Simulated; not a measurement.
Values are calculated unless marked as measured or tabulated.
Dispersion coefficients C6 (hartree bohr^6) between ground-configuration atoms and ions, from the Casimir-Polder integral (3/pi) of alpha_A(iw) alpha_B(iw). Code: a radial shooting solver on a logarithmic mesh with Libxc functionals. Model: non-relativistic Kohn-Sham, LB94 model potential, spin-unpolarised, spherical densities, point nucleus. Response by self-consistent Sternheimer equations with the Hartree and adiabatic LDA kernel. For heavy and open-shell atoms this level of theory can miss by tens of per cent.

| C6 | Pd3+ | Nb | Mo | Pd2+ | Al+ | I | F |
|---|---|---|---|---|---|---|---|
| Pd3+ | 19.28 |  |  |  |  |  |  |
| Nb | 87.29 | 746.2 |  |  |  |  |  |
| Mo | 81.09 | 666.8 | 597.2 |  |  |  |  |
| Pd2+ | 24.91 | 120.9 | 111.9 | 32.47 |  |  |  |
| Al+ | 33.95 | 272.9 | 245.5 | 47.04 | 103.1 |  |  |
| I | 70.80 | 473.7 | 430.6 | 96.07 | 182.4 | 339.7 |  |
| F | 13.18 | 67.04 | 61.88 | 17.30 | 26.11 | 52.67 | 9.270 |

Static polarisabilities (bohr^3): Pd3+ ([Kr] 4d7) 4.223, Nb ([Kr] 4d4 5s1) 73.98, Mo ([Kr] 4d5 5s1) 62.82, Pd2+ ([Kr] 4d8) 6.207, Al+ ([Ne] 3s2) 21.67, I ([Kr] 4d10 5s2 5p5) 31.76, F ([He] 2s2 2p5) 3.544. The combination rule 2 Ca Cb / ((alpha_b/alpha_a) Ca + (alpha_a/alpha_b) Cb) gives 25.98 for Al+-F, against 26.11 from the integral.

Run times: 7 timed runs behind this took 0.28 to 5.8 s of wall time each (median 1.1 s), on one thread (processor not recorded).
